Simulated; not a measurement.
Rh, 45 electrons, occupied as [Kr] 4d8 5s1. Method: scalar-relativistic Kohn-Sham, SCAN, spin-polarised, spherical densities, finite nucleus; open shells are filled with parallel spins first (spin-orbit coupling, left out, can overturn this in heavy ions); meta-GGA in the generalised Kohn-Sham scheme; Fermi nuclear charge, rms radius 4.4945 fm; computed with a radial shooting solver on a logarithmic mesh with Libxc functionals.

Unscreened Slater integrals over Kohn-Sham orbitals (cm^-1). They are taken over the spin-up orbitals.

F0(5s,5s): 62805
F0(5s,4d): 76712
G2(5s,4d): 14623
F0(5s,4p): 80242
G1(5s,4p): 4363.6
F0(5s,4s): 80836
G0(5s,4s): 2781.7
F0(4d,4d): 127000
F2(4d,4d): 61314
F4(4d,4d): 39447
F0(4d,4p): 148330
F2(4d,4p): 70475
G1(4d,4p): 87357
G3(4d,4p): 52959
F0(4d,4s): 152960
G2(4d,4s): 62815
F0(4p,4p): 182330
F2(4p,4p): 95734
F0(4p,4s): 190750
G1(4p,4s): 129500
F0(4s,4s): 200560

Derived for the open shells (J is the average intra-shell exchange parameter used in DFT+U). 4d: Racah B = F2/49 - 5 F4/441 = 804.1 cm^-1, C = 35 F4/441 = 3131 cm^-1, C/B = 3.89, F4/F2 = 0.643, J = (F2 + F4)/14 = 7197 cm^-1.

Time and hardware: the run behind this needed 0.19 s of wall time on one thread (processor not recorded).
